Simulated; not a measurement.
The gradient vanishes at this geometry of [HfBr3]+.

```xyz
4

Hf    -0.2717     0.2187     0.4709
Br    -1.6452    -1.5081    -0.4915
Br     0.0677     1.9868    -1.1269
Br     1.8490    -0.6975     1.1473
```
Charge +1, spin multiplicity 1.

Task: Is this stationary point a minimum or a saddle point for PBE0/def2-TZVP with def2 ECPs, unrestricted as run? Give the evidence from the Hessian.

Result: Minimum. Harmonic wavenumbers (cm⁻¹): 58, 72, 72, 276, 307, 307. No other multiplicity that converged ends lower. At this point <S²> = 0.00. Spin–orbit coupling is left out, which matters for heavy atoms.
